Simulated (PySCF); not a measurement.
Steps of a relaxation of Bi(CH3)2Br3

Bi(CH3)2Br3 (singlet). PySCF 2.14.0, RKS PBE0, Bi def2-SVP with ECP60, C def2-SVP, H def2-SVP, Br def2-SVP; non-relativistic Hamiltonian with scalar-relativistic core potentials where named; density fitting; no spin-orbit coupling. Origin of the start: template. Columns: position (Å) and force (eV/Å). Energies are counted from the last step; some of the 7 steps are shown. Forces carry noise of the integration grid, about 0.01 to 0.03 eV/Å.

Run from Python with OMP_NUM_THREADS=4. Where DIIS fails, smearing, a level shift and second-order steps follow.
It took 82 s on 4 threads of Intel(R) Xeon(R) 6975P-C (Granite Rapids), on a shared host, from the converged density of the start.

```xyz
12
step 0  E = 0.210 eV
Bi    0.0000    0.0000    0.0000     0.00    0.00    0.00
C     0.0000    0.0000    2.2990     0.00    0.00    0.31
H    -1.0277    0.0000    2.6623    -0.44    0.00   -0.35
H     0.5138   -0.8900    2.6623     0.22   -0.38   -0.35
H     0.5138    0.8900    2.6623     0.22    0.38   -0.35
C     0.0000    0.0000   -2.2990     0.00    0.00   -0.31
H    -1.0277    0.0000   -2.6623    -0.44    0.00    0.35
H     0.5138    0.8900   -2.6623     0.22    0.38    0.35
H     0.5138   -0.8900   -2.6623     0.22   -0.38    0.35
Br    2.6226    0.0000    0.0000     0.47    0.00    0.00
Br   -1.3113    2.2712    0.0000    -0.24    0.49    0.00
Br   -1.3113   -2.2712    0.0000    -0.24   -0.49    0.00
```

```xyz
12
step 2  E = 0.007 eV
Bi    0.0000    0.0000    0.0000     0.00    0.00    0.00
C     0.0000    0.0000    2.2671     0.00    0.00   -0.01
H    -1.0638    0.0000    2.5473     0.13    0.00   -0.07
H     0.5319   -0.9212    2.5473    -0.06    0.11   -0.07
H     0.5319    0.9212    2.5473    -0.06   -0.11   -0.07
C     0.0000    0.0000   -2.2671     0.00    0.00    0.01
H    -1.0638    0.0000   -2.5473     0.13    0.00    0.07
H     0.5319    0.9212   -2.5473    -0.06   -0.11    0.07
H     0.5319   -0.9212   -2.5473    -0.06    0.11    0.07
Br    2.6804    0.0000    0.0000    -0.04    0.00    0.00
Br   -1.3402    2.3213    0.0000     0.02    0.03    0.00
Br   -1.3402   -2.3213    0.0000     0.02   -0.03    0.00
```

```xyz
12
step 4  E = 0.001 eV
Bi    0.0000    0.0000    0.0000     0.00    0.00    0.00
C     0.0000    0.0000    2.2490     0.00    0.00   -0.05
H    -1.0610    0.0000    2.5218    -0.01    0.00    0.01
H     0.5305   -0.9188    2.5218     0.00   -0.01    0.01
H     0.5305    0.9188    2.5218     0.00    0.01    0.01
C     0.0000    0.0000   -2.2490     0.00    0.00    0.05
H    -1.0610    0.0000   -2.5218    -0.01    0.00   -0.01
H     0.5305    0.9188   -2.5218     0.00    0.01   -0.01
H     0.5305   -0.9188   -2.5218     0.00   -0.01   -0.01
Br    2.6842    0.0000    0.0000    -0.07    0.00    0.00
Br   -1.3421    2.3246    0.0000     0.03    0.01    0.00
Br   -1.3421   -2.3246    0.0000     0.03   -0.01    0.00
```

Task: Where does the relaxation end?

Result: It converges at step 6 in D3h:
```xyz
12
step 6  E = 0
Bi    0.0000    0.0000    0.0000
C     0.0000    0.0000    2.2457
H    -1.0608    0.0000    2.5203
H     0.5304   -0.9186    2.5203
H     0.5304    0.9186    2.5203
C     0.0000    0.0000   -2.2457
H    -1.0608    0.0000   -2.5203
H     0.5304    0.9186   -2.5203
H     0.5304   -0.9186   -2.5203
Br    2.6814    0.0000    0.0000
Br   -1.3407    2.3221    0.0000
Br   -1.3407   -2.3221    0.0000
```

Task: How did the contacts change?

Result: 
```csv
contact,start (Å),end (Å)
Bi1–C2 (CH3),2.299,2.246
Bi1–C6 (CH3),2.299,2.246
Bi1–Br10 (Br),2.623,2.681
Bi1–Br11 (Br),2.623,2.681
Bi1–Br12 (Br),2.623,2.681
```


No frequency check is given that shows the relaxed geometry to be a minimum.
